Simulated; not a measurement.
A set of 12 reactions (ligand exchange), with CCSD(T)/CBS values in kJ/mol:

```tsv
reaction	ΔE
`CC1=[C]([AlH2])N1` + `C[SiH2]BN` → `C[SiH2]B[NH][AlH2]` + `CC1=CN1`	-11.2
`OP[SiH2][GaH2]` + HI → `[GaH2][I]` + `OP[SiH3]`	-87.2
`[F][Sn]([F])([F])[SeH]` + NH₃ → `[NH2][Sn]([F])([F])[F]` + H₂Se	76.3
`N#C[SiH2][GaH2]` + `B/C=C/O` → `B/C=C\O[SiH2][GaH2]` + `C#N`	-10.1
`O[SiH2]O[SiH2]S` + H₂S → `O[SiH2]S` + `O[SiH2]S`	62.8
`CC[SiH](O)O` + `N[SiH2]F` → `O[SiH](O)N[SiH2]F` + `CC`	-81.1
`[O]=[Ta]([OH])([F])[F]` + NH₃ → `[NH2][Ta](=[O])([OH])[F]` + H–F	69.1
`O[Si](O)(O)N[Si](O)(O)O` + `[OH][AlH2]` → `O[Si](O)(O)[O][AlH2]` + `N[Si](O)(O)O`	-49.1
`[SiH3]C1=C[SiH2]O1` + `[OH][SnH2][Cl]` → `[SiH3][O][SnH2][Cl]` + `C1=C[SiH2]O1`	-102.5
`C=C[SiH2]S[SiH](Cl)Cl` + `O[SiH2]O` → `O[SiH2]O[SiH](Cl)Cl` + `C=C[SiH2]S`	-56.2
`C[NH][AlH][F]` + `C=C(O)[SiH3]` → `C=C([SiH3])[O][AlH][F]` + CH₃NH₂	-41.3
`O[SiH2]O[SiH2]S` + `[OH][GeH3]` → `O[SiH2][O][GeH3]` + `O[SiH2]S`	1.7
```

Program: an electronic-structure code. Geometries: PBE0-D4/def2-TZVP. ΔE: electronic, gas phase. CCSD(T)/CBS is the MP2 limit (def2-TZVPP, def2-QZVPP) plus CCSD(T) − MP2 in def2-TZVPP, frozen cores. This one scheme is used for every species. Double bonds are as drawn, so ΔE can hold a change between cis and trans. DFT in def2-TZVPP. B3LYP here is the variant with VWN-RPA as its local correlation; programs differ in this. Elements past krypton have def2 core potentials. For Ga, Ge, I, Se, Sn, Ta outer-core shells are correlated without core-valence functions, which leaves a few kJ/mol of doubt a bond. Scalar relativity is left out up to krypton. Each species was taken in one conformer, which may not be the lowest. Close contacts that the SMILES don't draw, and that count in the energies: Ga···O 2.19 Å in `OP[SiH2][GaH2]`.

Task: Give the mean, mean absolute and largest difference (level minus CCSD(T)/CBS, kJ/mol) for: PBE-D4, r2SCAN-D4, PBE0-D4, B3LYP-D4, ωB97X-V, ωB97M-V, B2PLYP, PBE0, B3LYP, HF/def2-TZVPP, SCS-MP2/def2-TZVPP, CCSD/def2-TZVPP, MP2/def2-QZVPP, CCSD/CBS(def2). (Estimate.)

Result: the program gave:
| level | mean | mean absolute | largest |
| --- | --- | --- | --- |
| PBE-D4 | 8.0 | 10.7 | 17.6 |
| r2SCAN-D4 | 3.6 | 4.7 | 16.0 |
| PBE0-D4 | 4.7 | 6.5 | -10.6 |
| B3LYP-D4 | 2.1 | 3.2 | 10.6 |
| ωB97X-V | 1.2 | 2.6 | 14.3 |
| ωB97M-V | 1.8 | 2.3 | 11.2 |
| B2PLYP | -0.3 | 4.0 | 11.7 |
| PBE0 | 3.6 | 6.6 | -15.2 |
| B3LYP | 0.0 | 6.5 | 15.9 |
| HF/def2-TZVPP | -9.4 | 14.6 | -40.4 |
| SCS-MP2/def2-TZVPP | -1.8 | 3.3 | -7.4 |
| CCSD/def2-TZVPP | -1.7 | 3.4 | -10.2 |
| MP2/def2-QZVPP | -0.3 | 1.9 | -7.2 |
| CCSD/CBS(def2) | -1.8 | 2.3 | -6.1 |

The largest T1 diagnostic in the set is 0.020, for `[O]=[Ta]([OH])([F])[F]` (customary mark 0.02).

CCSD(T)/CBS is a level of theory with its own doubt, and the functionals carry their triple-zeta basis error, so these figures describe this set and don't rank the functionals.

Wall times of runs on species here (2 to 16 atoms): PBE-D4/def2-TZVPP single point (44 runs), 0.2 to 14 s each on 2 to 4 threads, plus one NVIDIA H100 GPU for 5 of the runs; B97M-V/def2-TZVPP single point (37 runs), 0.45 to 20 s each on 2 to 4 threads, plus one NVIDIA H100 GPU for 2 of the runs; CCSD(T)/def2-QZVPP single point (10 runs), 0.75 s to 4.8 min each on 2 to 4 threads, plus one NVIDIA H100 GPU for one of the runs; PBE0-D4/def2-TZVP vibrational analysis (37 runs), 1.2 s to 6 min each on 2 to 4 threads, plus one NVIDIA H100 GPU for 4 of the runs. They ran on various AMD EPYC, Arm Neoverse and Intel Xeon processors (where recorded). Some hosts and some GPUs were shared, and the program was a development build.
